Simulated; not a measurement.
Reaction (ligand exchange at the Se–Ga bond): `C[Se][Ga]([Cl])[Cl]` + `C[SeH]` → `C[Se][Se]C` + `[Cl][GaH][Cl]`

Program: an electronic-structure code. Geometries: PBE0-D4/def2-TZVP. ΔE: electronic, gas phase. CBS: MP2 limit from def2 TZ/QZ plus the TZ coupled-cluster correction, frozen cores. DFT in def2-TZVPP. B3LYP here is the variant with VWN-RPA as its local correlation; programs differ in this. For Ga, Se outer-core shells are correlated without core-valence functions, which leaves a few kJ/mol of doubt a bond. Scalar relativity is left out up to krypton. Each species was taken in one conformer, which may not be the lowest.

`C[Se][Ga]([Cl])[Cl]`:

Cartesian coordinates in Å:
```
C -1.124 -0.457 -0.887
Se 0.299 0.869 -1.147
Ga 1.333 0.633 0.883
Cl 0.600 -0.756 2.330
Cl 3.049 1.775 1.409
H -1.750 -0.181 -0.043
H -1.709 -0.437 -1.805
H -0.698 -1.445 -0.740
```

`C[SeH]`:

Z-matrix (Å, degrees):
```
C
Se 1 1.949
H 1 1.088 2 110.6
H 1 1.087 2 110.6 3 -123.3
H 1 1.089 2 106.0 3 118.4
H 2 1.468 1 95.4 3 61.7
```

`C[Se][Se]C`:

Z-matrix (Å, degrees):
```
C
Se 1 1.950
H 1 1.087 2 109.8
H 1 1.088 2 110.4 3 -122.5
H 1 1.091 2 106.2 3 118.8
Se 2 2.308 1 100.6 3 58.2
C 6 1.950 2 100.6 1 86.2
H 7 1.087 6 109.8 2 58.2
H 7 1.088 6 110.4 2 -64.2
H 7 1.091 6 106.2 2 177.0
```

`[Cl][GaH][Cl]`:

Cartesian coordinates in Å:
```
Cl -1.780 0.339 0.925
Ga 0.135 -0.078 0.098
Cl 0.377 0.472 -1.943
H 1.268 -0.733 0.920
```

Task: Is it downhill or uphill in electronic energy at CCSD(T)/CBS, and by how much? (Estimate.)

Result: Computed: Uphill: ΔE = +19.2 kcal/mol.

Task: What do these levels give: PBE0-D4, B3LYP-D4, ωB97M-V, B3LYP, HF/def2-SVP, CCSD/def2-SVP? (Best estimate.)

Result: The calculation gave: PBE0-D4 18.0, B3LYP-D4 17.6, ωB97M-V 17.9, B3LYP 17.2, HF/def2-SVP 21.9, CCSD/def2-SVP 22.4 kcal/mol.

Largest T1 diagnostic among the species: 0.011.

At CCSD(T), def2-SVP lies +3.0 kcal/mol from the extrapolated value and def2-TZVPP +0.9 kcal/mol. Leaving LDA and LC-ωPBE aside and taking each functional with its dispersion term where it has one, the values, not all of them listed here, spread over 3.3 kcal/mol, from revPBE-D4 to PBE-QIDH. From r2SCAN to r2SCAN0 (25 % exact exchange), in def2-TZVPP and without D4, ΔE moves by +0.8 kcal/mol.

Wall times of runs on species here (4 to 10 atoms): revPBE-D4/def2-TZVPP single point (4 runs), 1.2 to 3.6 s each; PBE0-D4/def2-TZVPP single point (4 runs), 1.5 to 8 s each; B3LYP-D4/def2-TZVPP single point (4 runs), 2 to 11 s each; B97M-V/def2-TZVPP single point (4 runs), 6 to 17 s each; PBE0-D4/def2-TZVP relaxation (4 runs), 9.5 s to 2.1 min each; PBE0-D4/def2-TZVP vibrational analysis (4 runs), 43 s to 4.7 min each. They ran on 2 to 4 threads of Arm Neoverse V1 or Intel Xeon Platinum 8488C (where recorded). Some hosts were shared, and the program was a development build.
